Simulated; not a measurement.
**A rate constant, worked out**

An elementary step of CH₅Cl₂NSi, closed shell (CH₅Cl₂NSi ([CH3][Si]([NH2])([Cl])[Cl]) → SiNHCl₂ ([NH][Si]([Cl])[Cl]) + CH₄; Si–C, N–H broken or loosened, C–H formed or tightened). The start structure is the reactant molecule, and the electronic barrier above it is 3.643 eV by CCSD(T) at an estimated basis limit (MP2 extrapolated from triple and quadruple zeta, plus CCSD(T) − MP2 in triple zeta). Basis: def2-TZVPP and def2-QZVPP; cores frozen in the correlated methods. Extrapolation: Hartree–Fock as exp(−7.88 √X), correlation as X^−2.97. Harmonic wavenumbers at PBE0-D4/def2-TZVP, in cm⁻¹:

Start: 126, 157, 167, 217, 235, 255, 285, 422, 478, 557, 725, 761, 810, 880, 915, 1282, 1441, 1445, 1578, 3057, 3142, 3157, 3598, 3693.

Saddle: 989i, 102, 158, 187, 217, 256, 277, 387, 427, 469, 565, 605, 771, 971, 1101, 1167, 1295, 1438, 1459, 1835, 3054, 3116, 3195, 3687.

Work out the transition-state-theory rate constant at 700 K from these numbers alone (harmonic vibrations; rotation, path degeneracy and anharmonicity left out), and the Wigner tunnelling factor. Use 1 cm⁻¹ = 1.2398 × 10⁻⁴ eV and k_B = 8.617 × 10⁻⁵ eV/K.

Zero-point energies, half the sums: start 29383/2 cm⁻¹ = 1.8215 eV; saddle, real modes only, 26739/2 cm⁻¹ = 1.6576 eV.
Barrier with zero-point energy: 3.643 + 1.6576 − 1.8215 = 3.4791 eV.
k_BT = 0.06032 eV, so the barrier is 57.68 k_BT.
Vibrational partition functions from the zero-point level, ln q = −Σ ln(1 − exp(−hν/k_BT)): start 10.361, saddle 9.961.
k = (k_BT/h) exp(ln q‡ − ln q) exp(−E0/k_BT), with log₁₀(k_BT/h in s⁻¹) = 13.16: log₁₀ k = 13.16 + (-0.400 − 57.68)/2.3026 = -12.06, so k ≈ 9 × 10^(-13) s⁻¹.
Wigner factor: 1 + (hν‡/k_BT)²/24 = 1 + (2.03)²/24 = 1.17. A change of 1 kcal/mol (0.043 eV) in the barrier would change k by a factor of 2.1 at this temperature.

The T1 diagnostic stays at or below 0.014.

Labels in which every atom is bracketed show which atoms are joined, not bond orders.

For scale, one of the runs: CCSD(T)/def2-TZVPP, 258 basis functions, launched by `dft run in.yaml --threads 8 --pin off --events-out ev --progress --plain --max-ram 19148MiB`. Hardware: 8 CPU threads of an Arm Neoverse V1, shared host. Wall time 100 s; peak host memory 5.6 GiB.
